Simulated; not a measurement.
The gradient vanishes at this geometry of H4S2Si2.

```xyz
8

S     -2.0496    -0.9409    -0.4911
Si     1.5699    -0.9312    -0.1630
S     -0.2064     2.1984    -0.6719
Si    -0.2829     0.1633    -0.0479
H     -2.6978    -0.5883     0.6339
H      1.5920    -2.3651     0.2090
H      2.8484    -0.2251     0.0858
H     -0.7738     2.6887     0.4452
```
Charge 0, spin multiplicity 1.

Question: Is this stationary point a minimum or a saddle point for PBE0/def2-TZVP, restricted as run? Give the evidence from the Hessian.

Answer: First-order saddle, 93i cm⁻¹. Vibrational wavenumbers (cm⁻¹): 93i, 110, 117, 146, 166, 345, 375, 417, 484, 579, 624, 745, 754, 914, 2242, 2270, 2687, 2688. The lowest imaginary mode moves mainly H5, H8. Stepping along it and relaxing lowers the energy by 0.190 eV: the bonds are kept (that point against this one: Si–Si 2.25 against 2.15 Å; sorted bond angles differing by up to 25°; H–S–Si–Si torsions 22/157° against 128°), and the point group is then C1 (minimum). Another start of this set ends 2.86 eV lower than the final point (bonds 4 H–Si, 4 S–Si; D2h).
